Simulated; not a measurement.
`C[CH2][Al]([SH])[O]C` + `F/C=C/Br` → `C[O][Al]([F])[SH]` + `CC/C=C\Br`  (formal exchange of groups at the Al–C bond)

Gas-phase electronic energies from the program, PBE0-D4/def2-TZVP geometries. CCSD(T)/CBS is the MP2 limit (def2-TZVPP, def2-QZVPP) plus CCSD(T) − MP2 in def2-TZVPP, frozen cores. This one scheme is used for every species. Double bonds are as drawn, so ΔE can hold a change between cis and trans. DFT in def2-TZVPP. For Br outer-core shells are correlated without core-valence functions, which leaves a few kJ/mol of doubt a bond. Scalar relativity is left out up to krypton. Each species was taken in one conformer, which may not be the lowest.

`C[CH2][Al]([SH])[O]C`:

```xyz
15

C     1.862    1.304   -1.578
C     1.186   -0.029   -1.255
Al   -0.142    0.051    0.164
S    -0.562    1.960    1.161
O    -0.974   -1.335    0.634
C    -1.951   -1.699    1.557
H     1.138    2.059   -1.896
H     2.598    1.202   -2.380
H     2.385    1.714   -0.710
H     0.698   -0.439   -2.148
H     1.933   -0.781   -0.973
H    -1.487    1.426    1.977
H    -2.825   -2.112    1.042
H    -2.293   -0.854    2.170
H    -1.565   -2.468    2.235
```

`F/C=C/Br`:

Cartesian coordinates in Å:
```
F -0.165 0.195 -1.823
C -0.073 0.467 -0.521
C 0.062 -0.503 0.362
Br 0.193 -0.136 2.191
H -0.122 1.525 -0.297
H 0.106 -1.548 0.088
```

`C[O][Al]([F])[SH]`:

```xyz
9

C     1.404   -0.763    0.831
O     0.081   -0.518    0.448
Al   -0.781    0.510   -0.536
F    -0.041    1.677   -1.432
S    -2.929    0.299   -0.632
H     2.111   -0.084    0.343
H     1.506   -0.645    1.914
H     1.681   -1.790    0.574
H    -3.032    1.314   -1.509
```

`CC/C=C\Br`:

Cartesian coordinates in Å:
```
C -0.170 -1.621 -0.148
C -0.727 -0.214 0.046
C 0.300 0.724 0.574
C 0.803 1.799 -0.011
Br 0.292 2.423 -1.717
H -0.949 -2.301 -0.500
H 0.638 -1.621 -0.882
H 0.228 -2.023 0.787
H -1.563 -0.252 0.753
H -1.125 0.167 -0.897
H 0.711 0.496 1.557
H 1.562 2.423 0.439
```

**Question.** Is it downhill or uphill in electronic energy at CCSD(T)/CBS, and by how much? (An estimate is asked.)

**Answer.** The program gave: Downhill: ΔE = -2.66 eV.

**Question.** What do these levels give: PBE-D4, PBE0-D4, ωB97M-V, HF/def2-TZVPP, CCSD/def2-TZVPP, MP2/CBS(def2)? (Estimate.)

**Answer.** Computed: PBE-D4 -2.37, PBE0-D4 -2.46, ωB97M-V -2.50, HF/def2-TZVPP -2.68, CCSD/def2-TZVPP -2.64, MP2/CBS(def2) -2.79 eV.

Largest T1 diagnostic among the species: 0.012.

From PBE to PBE0 (25 % exact exchange), in def2-TZVPP and without D4, ΔE moves by −0.09 eV.

Wall times of runs on species here (6 to 15 atoms): PBE-D4/def2-TZVPP single point (4 runs), 2.1 to 3.4 s each on 2 to 4 threads, plus one NVIDIA H100 GPU for one of the runs; wB97M-V/def2-TZVPP single point (4 runs), 6 to 15 s each on 2 to 4 threads, plus one NVIDIA H100 GPU for one of the runs; MP2/def2-QZVPP single point (3 runs), 4.6 to 26 s each on 2 to 4 threads, plus one NVIDIA H100 GPU for one of the runs; PBE0-D4/def2-TZVP vibrational analysis (2 runs), 92 s to 2.6 min each on 2 to 4 threads. They ran on various AMD EPYC, Arm Neoverse and Intel Xeon processors. The hosts and some GPUs were shared with other jobs. The program was a development build.
